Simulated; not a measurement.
`C[S][GeH]([NH2])[F]`, relaxed with RKS PBE0-D4/def2-TZVP in the Gaussian-basis code of the program from a PBE-D4/def2-SVP geometry. The force threshold is 0.005 eV/Å; the program also tests the step.

Total charge 0; spin multiplicity 1.

Start:

```xyz
11

C     1.898    0.127   -0.136
S     1.014   -0.090    1.464
Ge   -1.067    0.215    0.775
N    -1.263   -0.619   -0.856
F    -1.414    1.891    0.345
H     2.820   -0.482   -0.080
H     1.265   -0.227   -0.973
H     2.167    1.189   -0.288
H    -2.021   -0.125    1.952
H    -2.044   -0.241   -1.404
H    -1.353   -1.639   -0.797
```

(1) How much energy does the relaxation release, and in how many steps? (Best estimate.)

(2) Which bonds change most? (Best estimate.)

(3) Give the relaxed structure. (An estimate is asked.)

Results:

(1) The calculation gave: 1.27 kcal/mol, in 12 steps, 1 of them rejected.

(2) Computed: S2–Ge3 from 2.213 to 2.187 Å; Ge3–F5 from 1.765 to 1.742 Å; C1–S2 from 1.841 to 1.818 Å; Ge3–N4 from 1.842 to 1.822 Å.

(3) The calculation gave: 
```xyz
11

C     1.894    0.133   -0.126
S     1.000   -0.209    1.419
Ge   -1.045    0.195    0.757
N    -1.334   -0.624   -0.845
F    -1.256    1.869    0.322
H     2.876   -0.328   -0.026
H     1.372   -0.301   -0.977
H     2.010    1.206   -0.268
H    -2.009   -0.067    1.925
H    -2.110   -0.244   -1.368
H    -1.398   -1.631   -0.812
```

Wall time of a run on this molecule (11 atoms): PBE0-D4/def2-TZVP relaxation, 27 s. It ran on one NVIDIA H100 GPU, with 2 threads of AMD EPYC 7R13. The host and GPU were shared, and the program was a development build.
